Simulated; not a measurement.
Geometry optimisation, DFT PBE, scalar-relativistic, plane waves, PAW.

input.yaml

```yaml
crystal:
  lattice:
    - [11.18, 0.0, 0.0]
    - [5.59, 7.905454, 0.0]
    - [0.0, 0.0, 22.858181]
  atoms:
    - { symbol: Rb, position: [-0.25, 0.5, 0.043748] }
    - { symbol: Rb, position: [0.25, 0.5, 0.043748] }
    - { symbol: Rb, position: [-0.25, 1.0, 0.043748] }
    - { symbol: Rb, position: [0.25, 1.0, 0.043748] }
    - { symbol: Rb, position: [0.0, 0.0, 0.216672] }
    - { symbol: Rb, position: [0.5, 0.0, 0.216672] }
    - { symbol: Rb, position: [0.0, 0.5, 0.216672] }
    - { symbol: Rb, position: [0.5, 0.5, 0.216672] }
    - { symbol: Rb, position: [-0.25, 0.5, 0.3895959] }
    - { symbol: Rb, position: [0.25, 0.5, 0.3895959] }
    - { symbol: Rb, position: [-0.25, 1.0, 0.3895959] }
    - { symbol: Rb, position: [0.25, 1.0, 0.3895959] }
    - { symbol: Rb, position: [0.0, 0.0, 0.5625199] }
    - { symbol: Rb, position: [0.5, 0.0, 0.5625199] }
    - { symbol: Rb, position: [0.0, 0.5, 0.5625199] }
    - { symbol: Rb, position: [0.5, 0.5, 0.5625199] }
    - { symbol: H, position: [0.4998575, 0.7375164, 0.6132676] }
basis:
  ecutwfc: 420.0
kpoints:
  mp_grid: { grid: [2, 2, 1] }
hamiltonian:
  xc: pbe
scf:
  occupations: { method: fermi_dirac, width: 0.05 }
  lower_state_search: "off"
relax:
  f_tol: 0.08
  max_steps: 25
  adjacent_minimum: "off"
  constraints: [{ sites: [0, 1, 2, 3] }]
```

Command:

```bash
$ dft run input.yaml --threads 4 --pin off --max-ram 10240MiB --backend cpu --events-out ev --progress --plain --runs-dir out
```

Task: Where does it end, and by what steps?

Result: It converged. The threshold is loose, so the end isn't yet a minimum. The force dipped under the threshold on the way, but the program's further checks kept it going. Limits of this set-up: coarse k mesh, slab without dipole correction, odd electron count without spin. After 12 steps the energy has fallen by 0.281 eV; Rb13 moved furthest, 1.16 Å. Joined: Rb13–H17 (4.76 → 2.70 Å).

| step | energy less start (eV) | largest force component (eV/Å) | accepted |
| --- | --- | --- | --- |
| 0 | 0.0000 | 0.191 | yes |
| 1 | -0.0246 | 0.130 | yes |
| 2 | -0.0519 | 0.135 | yes |
| 3 | -0.0770 | 0.041 | yes |
| 4 | -0.0770 | 0.041 | yes |
| 5 | -0.0952 | 0.030 | yes |
| 6 | -0.1148 | 0.066 | yes |
| 7 | -0.1334 | 0.104 | yes |
| 8 | -0.1490 | 0.134 | yes |
| 9 | -0.1985 | 0.186 | yes |
| 10 | -0.2505 | 0.150 | yes |
| 11 | -0.2815 | 0.080 | yes |
| 12 | -0.2815 | 0.080 | yes |

```xyz
17
Lattice="11.1800 0.0000 0.0000 5.5900 7.9055 0.0000 0.0000 0.0000 22.8582" Properties=species:S:1:pos:R:3
Rb 0.000 3.953 1.000
Rb 5.590 3.953 1.000
Rb 2.795 7.905 1.000
Rb 8.385 7.905 1.000
Rb -0.102 0.065 5.090
Rb 5.720 -0.075 5.064
Rb 2.902 3.869 5.080
Rb 8.285 4.020 5.050
Rb -0.053 3.889 8.885
Rb 5.660 3.960 9.217
Rb 2.802 7.857 9.273
Rb 8.461 7.968 8.891
Rb 0.893 -0.622 13.271
Rb 5.206 0.278 13.254
Rb 2.449 4.366 13.068
Rb 8.874 3.596 13.248
H 8.931 6.261 13.778
```

Whether the end is a true minimum wasn't checked by a vibrational analysis.

Run time: 75 s on 4 threads of Intel(R) Xeon(R) Platinum 8488C (Sapphire Rapids), with other jobs on the host, peak memory 3.5 GiB.
